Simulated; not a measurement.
Lu+, configuration [Xe] 4f14 6s2. Calculated with a radial shooting solver on a logarithmic mesh with Libxc functionals: scalar-relativistic Kohn-Sham, PBE, spin-unpolarised, spherical densities, finite nucleus; Fermi nuclear charge, rms radius 5.37 fm.

Normalised radial functions P(r) = r R(r), r in bohr:

r	4f	6p
0.001814	0.0000	0.0011
0.002478	0.0000	0.0019
0.003385	0.0000	0.0032
0.004625	0.0000	0.0053
0.006319	0.0000	0.0087
0.008632	0.0000	0.0142
0.01189	0.0001	0.0226
0.01624	0.0004	0.0342
0.02219	0.0011	0.0486
0.03031	0.0033	0.0627
0.04141	0.0095	0.0691
0.05657	0.0257	0.0561
0.0779	0.0666	0.0124
0.1064	0.1539	-0.0519
0.1454	0.3180	-0.0970
0.1986	0.5737	-0.0659
0.2714	0.8813	0.0472
0.3707	1.1284	0.1420
0.5105	1.1851	0.0869
0.6975	1.0254	-0.0992
0.9529	0.7503	-0.2451
1.302	0.4707	-0.1976
1.778	0.2511	0.0473
2.449	0.1091	0.3594
3.346	0.0388	0.5454
4.571	0.0099	0.4979
6.245	0.0016	0.2923
8.531	0.0001	0.1010
11.65	0.0000	0.0182

4f: eigenvalue -18.478 eV, 0 radial nodes, <r> = 0.721 bohr, 90 % of the charge inside 1.24 bohr. 6p (empty): eigenvalue -6.560 eV, 4 radial nodes at r = 0.0831, 0.242, 0.598, 1.69 bohr, <r> = 4.23 bohr, 90 % of the charge inside 6.18 bohr.

The calculation behind this took 0.16 s of wall time on one thread (processor not recorded).
